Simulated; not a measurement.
Initial-state core-level shifts of the californium ion Cf2+ when its valence configuration changes from [Rn] 5f10. All-electron calculation, scalar-relativistic Kohn-Sham, r2SCAN, spin-unpolarised, spherical densities, finite nucleus; meta-GGA in the generalised Kohn-Sham scheme; Fermi nuclear charge, rms radius 5.84 fm (estimated from 0.836 A^(1/3) + 0.57 fm). Program: a radial shooting solver on a logarithmic mesh with Libxc functionals. Shifts are changes of the shell-averaged eigenvalues in eV (positive: less bound); the change of the density at the nucleus, which sets a Mossbauer isomer shift, is in e/bohr^3, on a base of 1.149e+07.

| valence | 2s | 4s | 4f | 5p | density at nucleus |
|---|---|---|---|---|---|
| 5f9 6d1 | -5.541 | -5.830 | -5.850 | -5.606 | +137 |
| 5f8 7p2 | -18.359 | -18.883 | -18.916 | -18.321 | +347 |
| 5f8 7s2 | -15.275 | -15.806 | -15.841 | -15.246 | +1195 |
| 5f7 6d1 7p2 | -24.758 | -25.629 | -25.680 | -24.593 | +521 |
| 5f9.5 7s0.5 | -3.576 | -3.702 | -3.711 | -3.608 | +257 |
| 5f8 6d1 7p1 | -14.886 | -15.458 | -15.495 | -14.904 | +316 |
| 5f9 7s1 | -7.312 | -7.569 | -7.587 | -7.353 | +535 |
| 5f6.5 6d1.5 7p2 | -28.049 | -29.100 | -29.160 | -27.784 | +612 |
| 5f9.5 7p0.5 | -4.371 | -4.493 | -4.502 | -4.404 | +76 |

Cost: 10 timed runs behind this needed 0.15 to 0.17 s of wall time each (median 0.16 s), on one thread (processor not recorded).
